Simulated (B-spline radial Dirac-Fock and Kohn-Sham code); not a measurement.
Cf³⁺: non-radiative channels of the 4d3/2 vacancy

System: californium as Cf³⁺, configuration [Rn] 5f8 7p1 (not the ground configuration).

The run's input, task.json:

```json
{"items": [{
  "Z": 98,
  "q": 3,
  "cfg": [[1, 0, 2], [2, 0, 2], [2, 1, 6], [3, 0, 2], [3, 1, 6], [3, 2, 10], [4, 0, 2], [4, 1, 6], [4, 2, 10], [4, 3, 14], [5, 0, 2], [5, 1, 6], [5, 2, 10], [5, 3, 8], [6, 0, 2], [6, 1, 6], [7, 1, 1]],
  "A": 251,
  "rrms": 5.8435,
  "do": ["binding", "quiet", "decay"],
  "holes": ["K", "L1", "L2", "L3", "M1", "M2", "M3", "M4", "M5", "N1", "N2", "N3", "N4", "N5", "N6", "N7"]
}]}
```

Run with: `python xray_run.py task.json out`

These are calculated numbers from a radial atomic solver; the model is one-electron (LDA, Dirac) transition rates at Dirac-Fock energies. Kinetic energies are configuration averages from the vacuum level; the two-hole energies are estimated from single-hole states.

```tsv
transition	kinetic energy (eV)	width (meV)	share (%)
N4-N6O2	41.31	768	12.8
N4-N6O3	126.8	873	14.6
N4-N6O4	247.7	874	14.6
N4-N6O5	260.6	913	15.3
N4-N7O4	263.3	923	15.4
N4-N6P1	339.3	173	2.9
N4-N6P2	367.2	136	2.3
N4-N6P3	384.0	137	2.3
N4-O3O4	530.0	122	2.0
N4-O4O5	662.2	158	2.6
```

Coster-Kronig rates are the weakest part of this model and often come out 1.5 to 2.5 times too large. The listed channels hold 85 % of the non-radiative rate. Summed by principal shells, of 5.99 eV in all: NNO 78.1 %, NOO 12.7 %, NNP 7.9 %, NOP 1.0 %.
